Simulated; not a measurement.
The numbers below are computed, except where a source is named.
All-electron atom: Pa IV in [Rn] 5f2. Code: a radial shooting solver on a logarithmic mesh with Libxc functionals. Model: Dirac Kohn-Sham, BLYP, spin-unpolarised, spherical densities, finite nucleus; open shells are shared between the two j in proportion to 2j + 1; Fermi nuclear charge, rms radius 5.6995 fm.

Normalised radial functions P(r) = r R(r) (large component), r in bohr:

r           5d5/2    6p1/2
0.001801   0.0001   0.0174
0.00208    0.0001   0.0201
0.002402   0.0002   0.0232
0.002796   0.0003   0.0271
0.003229   0.0004   0.0315
0.003759   0.0006   0.0369
0.004342   0.0009   0.0430
0.005054   0.0014   0.0505
0.005837   0.0020   0.0588
0.006795   0.0031   0.0688
0.007848   0.0045   0.0797
0.009063   0.0067   0.0919
0.01055    0.0100   0.1059
0.01219    0.0145   0.1201
0.01419    0.0213   0.1354
0.01638    0.0304   0.1492
0.01907    0.0438   0.1615
0.02203    0.0612   0.1693
0.02564    0.0858   0.1710
0.02961    0.1163   0.1636
0.0342     0.1549   0.1449
0.03982    0.2048   0.1104
0.04598    0.2599   0.0629
0.05353    0.3236  -0.0018
0.06182    0.3836  -0.0721
0.07197    0.4373  -0.1466
0.08312    0.4668  -0.2046
0.09676    0.4598  -0.2361
0.1117     0.4026  -0.2234
0.1291     0.2867  -0.1609
0.1502     0.1008  -0.0444
0.1735    -0.1199   0.0952
0.202     -0.3644   0.2363
0.2333    -0.5584   0.3213
0.2716    -0.6662   0.3190
0.3136    -0.6328   0.2131
0.3651    -0.4363   0.0100
0.4217    -0.1169  -0.2176
0.487      0.2786  -0.4088
0.5669     0.6955  -0.4970
0.6547     1.0094  -0.4297
0.7622     1.1911  -0.2021
0.8803     1.2016   0.1121
1.025      1.0670   0.4629
1.184      0.8540   0.7336
1.378      0.6035   0.8958
1.591      0.3898   0.9151
1.838      0.2253   0.8219
2.139      0.1108   0.6470
2.471      0.0493   0.4590
2.876      0.0178   0.2815
3.322      0.0057   0.1558
3.867      0.0014   0.0717
4.466      0.0003   0.0290
5.199      0.0000   0.0091
6.004      0.0000   0.0024

5d5/2: eigenvalue -111.62 eV, 2 radial nodes at r = 0.161, 0.441 bohr, <r> = 0.920 bohr, 90 % of the charge inside 1.34 bohr. 6p1/2: eigenvalue -50.290 eV, 4 radial nodes at r = 0.0533, 0.158, 0.368, 0.839 bohr, <r> = 1.68 bohr, 90 % of the charge inside 2.40 bohr.

The calculation behind this took 0.26 s of wall time on one thread (processor not recorded).
